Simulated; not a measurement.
An input meant for AsMe3 (C3H9As) (charge 0, singlet; atoms displaced at random, 0.15 Å in each coordinate).

```yaml
crystal:
  periodic: [false, false, false]
  atoms:
    - {symbol: As, position_ang: [0.033533, 0.339551, 0.958248]}
    - {symbol: C, position_ang: [1.966700, -0.118108, 0.009292]}
    - {symbol: H, position_ang: [2.138202, 0.807968, 0.392439]}
    - {symbol: H, position_ang: [1.759492, -0.139010, -1.405950]}
    - {symbol: H, position_ang: [2.125425, -0.985761, 0.242161]}
    - {symbol: C, position_ang: [-1.086407, 1.238088, 0.161530]}
    - {symbol: H, position_ang: [-0.694796, 1.571249, -1.112287]}
    - {symbol: H, position_ang: [-0.377049, 2.518826, -0.021084]}
    - {symbol: H, position_ang: [-1.848747, 1.507071, -0.114606]}
    - {symbol: C, position_ang: [-0.788025, -1.556182, -0.017496]}
    - {symbol: H, position_ang: [-1.769413, -1.602563, 0.352526]}
    - {symbol: H, position_ang: [-0.206080, -2.415148, 0.562354]}
    - {symbol: H, position_ang: [-0.895917, -1.330739, -1.003214]}
basis:
  gaussian: {orbitals: def2-SVPD}
magnetization: {spin_polarized: true, initial_magnetization: 0}
hamiltonian: {xc: {name: BHLYP}}
scf: {omitted_lower_state_checks: [starts]}
relax: {f_tol: 0.0001, max_steps: 3}
output: {forces: true}
```

```sh
$ dft run in.yaml --threads 2 --pin off --events-out ev --progress --plain --max-ram 4352MiB
```

Output, abridged:

```
Functional definition: BHLYP
1815 factors; integrals over basis functions are off by at most 4.3e-4 eV
mean field evaluation 1: about -64065.6867 eV, gradient 4.3e1 eV
mean field evaluation 2: about -64061.9136 eV, gradient 4.9e1 eV
mean field evaluation 4: about -64075.6381 eV, gradient 2.6e0 eV
mean field evaluation 8: about -64075.6872 eV, gradient 1.8e-1 eV
mean field evaluation 16: about -64075.6875 eV, gradient 1.3e-4 eV
mean field -64075.68745219 eV, -2354.7380818072 hartree, gradient 4.5e-5 eV, S^2 0.000000; 0 other end points of the search recorded, 0 dependent functions left out
reference -64075.68765574 eV, -2354.7380892876 hartree; 30, 30 occupied and 140, 140 virtual orbitals, 1815 factors
relax step   1: F+E_penalty+E_count = -64075.68745219 eV  Δ(F+E_penalty+E_count) = +0.000e0 eV  max|allowed force component| = 1.625e1 eV/Å  Δτ_max = 0.0000 Å  (39 SCF iters, accepted)
1815 factors; integrals over basis functions are off by at most 5.2e-4 eV
mean field -64083.99728403 eV, -2355.0434624945 hartree, gradient 2.1e-5 eV, S^2 0.000000; 0 other end points of the search recorded, 0 dependent functions left out
reference -64083.99748188 eV, -2355.0434697656 hartree; 30, 30 occupied and 140, 140 virtual orbitals, 1815 factors
relax step   2: F+E_penalty+E_count = -64083.99728403 eV  Δ(F+E_penalty+E_count) = -8.310e0 eV  max|allowed force component| = 8.089e0 eV/Å  Δτ_max = 0.1934 Å  (35 SCF iters, accepted)
1815 factors; integrals over basis functions are off by at most 6.4e-4 eV
mean field evaluation 32: about -64086.4563 eV, gradient 4.9e-5 eV
mean field -64086.45631052 eV, -2355.1338300514 hartree, gradient 8.0e-6 eV, S^2 0.000000; 0 other end points of the search recorded, 0 dependent functions left out
reference -64086.45650572 eV, -2355.1338372248 hartree; 30, 30 occupied and 140, 140 virtual orbitals, 1815 factors
relax step   3: F+E_penalty+E_count = -64086.45631052 eV  Δ(F+E_penalty+E_count) = -2.459e0 eV  max|allowed force component| = 2.725e0 eV/Å  Δτ_max = 0.1947 Å  (34 SCF iters, accepted)
Error: geometry relaxation did not converge after 3 steps: max|allowed force component| = 2.73e0 eV/Å (threshold 1.0e-4). Raise `relax.max_steps` over both its present limit and 3, loosen `relax.f_tol`, or start from a geometry closer to equilibrium. Where this run's directory can be resumed (`checkpoint.write`), a resume goes on for up to `relax.max_steps` more
```

In this input the relaxation is allowed too few steps for its threshold. The SCF steps converged, but the relaxation ran out of steps.

Run time: the calculation behind this (13 atoms in its input) lasted 32 s of wall time on 2 threads of Intel Xeon Platinum 8375C. The host was shared, so the time is rough. The program was a development build.
